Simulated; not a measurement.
# Energy profile

The step: C₂H₆Zn ([CH3][Zn][CH3]) + HCl → CH₃ClZn ([CH3][Zn][Cl]) + CH₄; bonds formed: Zn1–Cl5, C2–H4; bonds broken: Zn1–C2, H4–Cl5 (atoms numbered as in the saddle structure below).

Zn1  (-0.187, -0.167, -0.084)
C2  (1.343, 1.071, 0.529)
C3  (-1.021, -1.700, -0.921)
H4  (-0.126, 1.465, 0.868)
Cl5  (-1.588, 1.676, 1.098)
H6  (1.832, 1.270, -0.430)
H7  (1.386, 2.015, 1.084)
H8  (1.949, 0.364, 1.103)
H9  (-1.721, -1.365, -1.689)
H10  (-0.286, -2.362, -1.382)
H11  (-1.582, -2.267, -0.175)
(Å)

Electronic energies by CCSD(T) at an estimated basis limit (MP2 extrapolated from triple and quadruple zeta, plus CCSD(T) − MP2 in triple zeta), on PBE0-D4/def2-TZVP structures; C2H7ClZn, closed shell; no counterpoise correction. Program: an electronic-structure code. Basis: def2-TZVPP and def2-QZVPP. Cores are frozen in the correlated methods. The 3s and 3p shells of Cu and Zn are frozen; filled d shells are correlated. Extrapolation: Hartree–Fock as exp(−7.88 √X), correlation as X^−2.97.

**Question.** Give the profile in eV, counted from the separated reactants. (An estimate is asked for; the value comes from the calculation.)

**Answer.** By the calculation:
| point | eV |
| --- | --- |
| separated: C2H6Zn (linked as [CH3][Zn][CH3]; Zn1, C2, C3, H6, H7, H8, H9, H10, H11; singlet) + HCl (H4, Cl5; singlet) | 0.000 |
| start structure | -0.119 |
| saddle | 0.374 |
| end structure | -1.844 |
| separated: CH3ClZn (linked as [CH3][Zn][Cl]; Zn1, C3, Cl5, H9, H10, H11; singlet) + CH4 (C2, H4, H6, H7, H8; singlet) | -1.773 |

T1 diagnostic: at most 0.013. The end structure is not quite a true minimum (one mode of 30i cm⁻¹).

Hydrogen chloride, the by-product of chloride precursors, can attack films and sites by steps of this kind.

For scale, one of the runs: CCSD(T)/def2-TZVPP, 266 basis functions, launched by `dft run in.yaml --threads 8 --pin off --events-out ev --progress --plain --max-ram 19148MiB`. Hardware: 8 CPU threads of an Arm Neoverse V1, shared host. Wall time 2.2 min; peak host memory 6.5 GiB.
